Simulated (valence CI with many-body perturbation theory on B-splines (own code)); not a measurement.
Values are calculated unless marked as measured or tabulated.
# Th41+: what each term of the Hamiltonian does

Level of theory: valence CI with perturbative core correlation (CI+MBPT): three valence electrons over a frozen Dirac-Fock core [Kr] 4d10, a basis of 8 s, 8 p, 9 d, 9 f, 6 g, 3 h, 2 i functions for each j, with the one-electron correlation potential Σ1 (screened to all orders), the two-electron term Σ2, the three-electron term Σ3, Breit, model QED; selected single and double excitations, second order for the rest (own B-spline code, finite nucleus).

The last digits are not significant, and no measured levels were compared; by estimate large intervals hold to a few tenths of a per cent, small ones and those within an open d or f shell to about a per cent. Core correlation moves these levels by up to 7100 cm⁻¹, and in measured spectra 5 to 20 % of such shifts remained as error; rates that hang on mixing are uncertain with them. Only levels of the ground parity were solved; by the run's estimate the other parity begins above the list, which can be wrong where configurations are misplaced.

Each rung adds one term. CI alone is the Dirac-Coulomb CI over the frozen core; QED comes last and gives the full result, which names the levels. Energies are above (4f5/2^3) J=9/2 on the same rung, in eV.

Levels are named by their leading jj configuration (3d3/2^4 stands for four electrons in 3d with j = 3/2), which in mixed levels can hold well under half, so a name can repeat and another be missing. Letters in brackets count levels of one name in rising energy.

```tsv
Level	CI alone	Σ1	Σ2	Σ3	Breit	QED	Full
(4f5/2^3) J=3/2	6.986	+0.0135	-0.5181	+0.0678	+0.2328	+0.0009	6.783
(4f5/2^3) J=5/2	11.195	+0.0286	-0.5628	+0.0321	+0.2198	+0.0046	10.918
(4f5/2^2 4f7/2) J=11/2 [a]	11.088	+0.1240	+0.1873	+0.0151	-0.4758	+0.0460	10.985
(4f5/2^2 4f7/2) J=9/2 [a]	15.024	+0.1262	+0.0240	-0.0317	-0.3931	+0.0442	14.794
(4f5/2^2 4f7/2) J=13/2	16.961	+0.1505	+0.0772	+0.0164	-0.7431	+0.0530	16.515
(4f5/2^2 4f7/2) J=5/2 [a]	17.442	+0.1343	-0.2691	+0.0196	-0.2159	+0.0460	17.157
(4f5/2^2 4f7/2) J=3/2 [a]	17.494	+0.1354	-0.2540	+0.1384	-0.1771	+0.0463	17.383
(4f5/2^2 4f7/2) J=7/2 [a]	17.860	+0.1360	-0.1178	-0.0350	-0.3465	+0.0464	17.543
(4f5/2^2 4f7/2) J=15/2	20.679	+0.1568	-0.1050	+0.0153	-0.9020	+0.0530	19.897
(4f5/2^2 4f7/2) J=7/2 [b]	20.714	+0.1475	-0.3891	+0.0281	-0.2305	+0.0493	20.319
(4f5/2^2 4f7/2) J=1/2	23.147	+0.1465	-0.5905	+0.1451	-0.1895	+0.0468	22.706
(4f5/2^2 4f7/2) J=3/2 [b]	23.378	+0.1455	-0.6493	+0.0989	-0.1704	+0.0467	22.850
(4f5/2^2 4f7/2) J=11/2 [b]	23.592	+0.1547	-0.4499	+0.1012	-0.5712	+0.0501	22.877
(4f5/2^2 4f7/2) J=5/2 [b]	23.428	+0.1404	-0.6457	+0.0838	-0.1150	+0.0442	22.936
(4f5/2^2 4f7/2) J=9/2 [b]	25.069	+0.1803	-0.4621	+0.0270	-0.5177	+0.0590	24.356
(4f5/2 4f7/2^2) J=13/2 [a]	25.878	+0.2386	+0.2003	+0.0093	-0.9238	+0.0858	25.488
(4f5/2 4f7/2^2) J=9/2 [a]	29.094	+0.2516	+0.0114	-0.0285	-0.7766	+0.0893	28.641
(4f5/2 4f7/2^2) J=15/2	30.040	+0.2616	+0.0251	+0.0335	-1.1804	+0.0927	29.272
(4f5/2 4f7/2^2) J=7/2 [a]	29.728	+0.2593	+0.0191	-0.0288	-0.6841	+0.0914	29.385
(4f5/2 4f7/2^2) J=11/2 [a]	30.321	+0.2539	+0.0838	-0.0640	-0.8863	+0.0892	29.798
(4f5/2 4f7/2^2) J=3/2 [a]	30.939	+0.2585	-0.1007	+0.1283	-0.5713	+0.0903	30.744
(4f5/2 4f7/2^2) J=5/2 [a]	33.002	+0.2677	-0.1105	+0.0583	-0.6693	+0.0929	32.641
(4f5/2^2 4f7/2) J=7/2 [c]	34.214	+0.2193	-0.7538	+0.0512	-0.4067	+0.0705	33.394
(4f5/2 4f7/2^2) J=9/2 [b]	34.134	+0.2574	-0.4313	+0.0405	-0.6871	+0.0882	33.401
(4f5/2 4f7/2^2) J=11/2 [b]	35.044	+0.2786	-0.2159	+0.0476	-0.9744	+0.0961	34.276
(4f5/2 4f7/2^2) J=1/2	34.887	+0.2694	-0.3648	+0.1745	-0.5900	+0.0924	34.469
(4f5/2 4f7/2^2) J=13/2 [b]	36.187	+0.2714	-0.2390	+0.1333	-1.0903	+0.0925	35.355
(4f5/2 4f7/2^2) J=17/2	37.472	+0.2753	-0.3280	+0.0448	-1.3714	+0.0934	36.185
(4f5/2 4f7/2^2) J=3/2 [b]	37.032	+0.2775	-0.5700	+0.1056	-0.5972	+0.0939	36.342
(4f5/2 4f7/2^2) J=5/2 [b]	38.486	+0.2744	-0.4906	+0.0098	-0.5278	+0.0917	37.844
(4f7/2^3) J=15/2	41.647	+0.3728	+0.2343	+0.0062	-1.4424	+0.1331	40.951
```

The middle columns are the shifts that each term adds.

How does the ionisation energy move along the ladder, and which term matters most?

CI alone 1886.8, + Σ1 1890.7, + Σ2 1897.9, + Σ3 1897.9, + Breit 1897.4, + QED 1897.5 eV. The largest step is Σ2, 7.2 eV. NIST lists 1910 ± 100 eV (theoretical).

Run time: the run behind this took 86 s (wall time) on one thread of AMD EPYC 9R14 (Zen 4). The host was shared, so the time is rough.
